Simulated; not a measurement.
Geometry (Å), basis def2-TZVP:
```xyz
7

C      1.66363     0.23472    -0.27388
C      0.51241    -0.01409    -0.03379
C     -0.97018    -0.12596     0.13648
O     -1.65297     0.84558    -0.39835
H      2.68050     0.43776    -0.47100
H     -1.10948    -0.25166     1.27866
H     -1.21566    -1.18032    -0.27333
```

Output of a run of the program:

```
WARN dft: RAYON_NUM_THREADS=4 ignored (pool sized by the plan → 4); use --threads N
Functional definition: B3LYP
integrals: 0.04 GiB planned
823 factors; their error is unknown
mean field: 0.48 GiB planned
mean field evaluation 1: about -5202.8663 eV, gradient 4.2e1 eV
mean field evaluation 2: about -5197.3278 eV, gradient 6.7e1 eV
mean field evaluation 4: about -5206.5669 eV, gradient 2.6e0 eV
mean field evaluation 8: about -5206.5851 eV, gradient 4.5e-1 eV
mean field evaluation 16: about -5206.5854 eV, gradient 5.2e-5 eV
mean field -5206.58538180 eV, -191.3384836307 hartree, gradient 5.2e-5 eV, S^2 0.000000; 0 other end points of the search recorded, 0 dependent functions left out
the calculation of the forces begins
reference -5206.58560574 eV, -191.3384918606 hartree; 15, 15 occupied and 127, 127 virtual orbitals, 823 factors
relax step   1: F+E_penalty+E_count = -5206.76159153 eV  Δ(F+E_penalty+E_count) = +0.000e0 eV  max|allowed force component| = 8.846e-1 eV/Å  Δτ_max = 0.0000 Å  (29 SCF iters, accepted)
these checks for a lower state are left out or cut short: starts, cluster_reference, orbital_swaps, neighbouring_geometries, increment
integrals: 0.04 GiB planned
823 factors; their error is unknown
mean field: 0.48 GiB planned
mean field -5206.61428747 eV, -191.3395458946 hartree, gradient 1.7e-5 eV, S^2 0.000000; 0 other end points of the search recorded, 0 dependent functions left out
the calculation of the forces begins
reference -5206.61451120 eV, -191.3395541165 hartree; 15, 15 occupied and 127, 127 virtual orbitals, 823 factors
relax step   2: F+E_penalty+E_count = -5206.78981117 eV  Δ(F+E_penalty+E_count) = -2.822e-2 eV  max|allowed force component| = 5.483e-1 eV/Å  Δτ_max = 0.0257 Å  (32 SCF iters, accepted)
these checks for a lower state are left out or cut short: starts, cluster_reference, orbital_swaps, neighbouring_geometries, increment
integrals: 0.04 GiB planned
823 factors; their error is unknown
mean field: 0.48 GiB planned
mean field -5206.62346537 eV, -191.3398831762 hartree, gradient 1.6e-5 eV, S^2 0.000000; 0 other end points of the search recorded, 0 dependent functions left out
the calculation of the forces begins
reference -5206.62368908 eV, -191.3398913973 hartree; 15, 15 occupied and 127, 127 virtual orbitals, 823 factors
relax step   3: F+E_penalty+E_count = -5206.79871255 eV  Δ(F+E_penalty+E_count) = -8.901e-3 eV  max|allowed force component| = 1.948e-1 eV/Å  Δτ_max = 0.0227 Å  (34 SCF iters, accepted)
these checks for a lower state are left out or cut short: starts, cluster_reference, orbital_swaps, neighbouring_geometries, increment
integrals: 0.04 GiB planned
823 factors; their error is unknown
mean field: 0.48 GiB planned
mean field evaluation 32: about -5206.5912 eV, gradient 3.5e0 eV
mean field -5206.62277312 eV, -191.3398577364 hartree, gradient 1.9e-5 eV, S^2 0.000000; 0 other end points of the search recorded, 0 dependent functions left out
the calculation of the forces begins
reference -5206.62299734 eV, -191.3398659764 hartree; 15, 15 occupied and 127, 127 virtual orbitals, 823 factors
relax step   4: F+E_penalty+E_count = -5206.79792955 eV  Δ(F+E_penalty+E_count) = +7.830e-4 eV  max|allowed force component| = 2.757e-1 eV/Å  Δτ_max = 0.0339 Å  (32 SCF iters, rejected (line search))
these checks for a lower state are left out or cut short: starts, cluster_reference, orbital_swaps, neighbouring_geometries, increment
integrals: 0.04 GiB planned
823 factors; their error is unknown
mean field: 0.48 GiB planned
mean field -5206.62744600 eV, -191.3400294618 hartree, gradient 1.5e-5 eV, S^2 0.000000; 0 other end points of the search recorded, 0 dependent functions left out
the calculation of the forces begins
reference -5206.62766999 eV, -191.3400376931 hartree; 15, 15 occupied and 127, 127 virtual orbitals, 823 factors
relax step   5: F+E_penalty+E_count = -5206.80253605 eV  Δ(F+E_penalty+E_count) = -3.824e-3 eV  max|allowed force component| = 8.199e-2 eV/Å  Δτ_max = 0.0166 Å  (33 SCF iters, accepted)
these checks for a lower state are left out or cut short: starts, cluster_reference, orbital_swaps, neighbouring_geometries, increment
integrals: 0.04 GiB planned
823 factors; their error is unknown
mean field: 0.48 GiB planned
mean field -5206.62846990 eV, -191.3400670892 hartree, gradient 1.5e-5 eV, S^2 0.000000; 0 other end points of the search recorded, 0 dependent functions left out
the calculation of the forces begins
reference -5206.62869435 eV, -191.3400753378 hartree; 15, 15 occupied and 127, 127 virtual orbitals, 823 factors
relax step   6: F+E_penalty+E_count = -5206.80337964 eV  Δ(F+E_penalty+E_count) = -8.436e-4 eV  max|allowed force component| = 1.114e-1 eV/Å  Δτ_max = 0.0186 Å  (32 SCF iters, accepted)
these checks for a lower state are left out or cut short: starts, cluster_reference, orbital_swaps, neighbouring_geometries, increment
integrals: 0.04 GiB planned
823 factors; their error is unknown
mean field: 0.48 GiB planned
mean field -5206.62865353 eV, -191.3400738374 hartree, gradient 1.5e-5 eV, S^2 0.000000; 0 other end points of the search recorded, 0 dependent functions left out
the calculation of the forces begins
reference -5206.62887788 eV, -191.3400820822 hartree; 15, 15 occupied and 127, 127 virtual orbitals, 823 factors
relax step   7: F+E_penalty+E_count = -5206.80370912 eV  Δ(F+E_penalty+E_count) = -3.295e-4 eV  max|allowed force component| = 1.761e-2 eV/Å  Δτ_max = 0.0035 Å  (34 SCF iters, accepted)
these checks for a lower state are left out or cut short: starts, cluster_reference, orbital_swaps, neighbouring_geometries, increment
integrals: 0.04 GiB planned
823 factors; their error is unknown
mean field: 0.48 GiB planned
mean field evaluation 64: about -5206.6287 eV, gradient 6.5e-3 eV
mean field -5206.62868169 eV, -191.3400748725 hartree, gradient 1.5e-5 eV, S^2 0.000000; 0 other end points of the search recorded, 0 dependent functions left out
the calculation of the forces begins
reference -5206.62890606 eV, -191.3400831179 hartree; 15, 15 occupied and 127, 127 virtual orbitals, 823 factors
relax step   8: F+E_penalty+E_count = -5206.80371603 eV  Δ(F+E_penalty+E_count) = -6.913e-6 eV  max|allowed force component| = 1.366e-2 eV/Å  Δτ_max = 0.0011 Å  (34 SCF iters, accepted)
these checks for a lower state are left out or cut short: starts, cluster_reference, orbital_swaps, neighbouring_geometries, increment
integrals: 0.04 GiB planned
823 factors; their error is unknown
mean field: 0.48 GiB planned
mean field -5206.62868966 eV, -191.3400751655 hartree, gradient 1.5e-5 eV, S^2 0.000000; 0 other end points of the search recorded, 0 dependent functions left out
the calculation of the forces begins
reference -5206.62891405 eV, -191.3400834114 hartree; 15, 15 occupied and 127, 127 virtual orbitals, 823 factors
relax step   9: F+E_penalty+E_count = -5206.80372360 eV  Δ(F+E_penalty+E_count) = -7.570e-6 eV  max|allowed force component| = 2.580e-3 eV/Å  Δτ_max = 0.0005 Å  (35 SCF iters, accepted)
these checks for a lower state are left out or cut short: starts, cluster_reference, orbital_swaps, neighbouring_geometries, increment
integrals: 0.04 GiB planned
823 factors; their error is unknown
mean field: 0.48 GiB planned
mean field -5206.62868815 eV, -191.3400751099 hartree, gradient 1.5e-5 eV, S^2 0.000000; 0 other end points of the search recorded, 0 dependent functions left out
the calculation of the forces begins
reference -5206.62891254 eV, -191.3400833560 hartree; 15, 15 occupied and 127, 127 virtual orbitals, 823 factors
relax step  10: F+E_penalty+E_count = -5206.80372368 eV  Δ(F+E_penalty+E_count) = -7.671e-8 eV  max|allowed force component| = 3.942e-4 eV/Å  Δτ_max = 0.0001 Å  (35 SCF iters, accepted)
integrals: 0.04 GiB planned
823 factors; their error is unknown
mean field: 0.48 GiB planned
mean field evaluation 96: about -5206.6284 eV, gradient 4.5e-1 eV
mean field -5206.62868815 eV, -191.3400751099 hartree, gradient 1.5e-5 eV, S^2 0.000000; 1 other end points of the search recorded, 0 dependent functions left out
the calculation of the forces begins
reference -5206.62891254 eV, -191.3400833560 hartree; 15, 15 occupied and 127, 127 virtual orbitals, 823 factors
Total energy: -5206.80394806 eV, -191.3465157929 hartree
Atom 0 at     1.683650     0.217310    -0.263275 Å, force     0.000394     0.000073    -0.000049 eV/Å
Atom 1 at     0.502590     0.035774    -0.068574 Å, force    -0.000377     0.000076    -0.000072 eV/Å
Atom 2 at    -0.990326    -0.120474     0.133606 Å, force    -0.000162    -0.000129     0.000127 eV/Å
Atom 3 at    -1.729563     0.842097    -0.389934 Å, force     0.000089     0.000056    -0.000050 eV/Å
Atom 4 at     2.710761     0.406438    -0.451334 Å, force     0.000086    -0.000016     0.000002 eV/Å
Atom 5 at    -1.079526    -0.264396     1.257797 Å, force    -0.000017     0.000006     0.000097 eV/Å
Atom 6 at    -1.189342    -1.170722    -0.253495 Å, force    -0.000012    -0.000066    -0.000055 eV/Å
Dipole moment:     0.781502    -0.341056     0.147744 e Å
```

Write an input that produces this run.

This is not unique; one that fits is 
Input:
```yaml
crystal:
  periodic: [false, false, false]
  atoms:
    - {symbol: C, position_ang: [1.66362550, 0.23472495, -0.27387502]}
    - {symbol: C, position_ang: [0.51240891, -0.01408851, -0.03379121]}
    - {symbol: C, position_ang: [-0.97018374, -0.12596496, 0.13648028]}
    - {symbol: O, position_ang: [-1.65297023, 0.84557515, -0.39835381]}
    - {symbol: H, position_ang: [2.68050462, 0.43775756, -0.47100002]}
    - {symbol: H, position_ang: [-1.10948264, -0.25165866, 1.27866385]}
    - {symbol: H, position_ang: [-1.21565905, -1.18031855, -0.27333493]}
basis:
  gaussian:
    orbitals: def2-TZVP
hamiltonian:
  xc: b3lyp
  dispersion: d3bj
total_charge: -1
relax: {f_tol: 0.002, max_steps: 150}
```
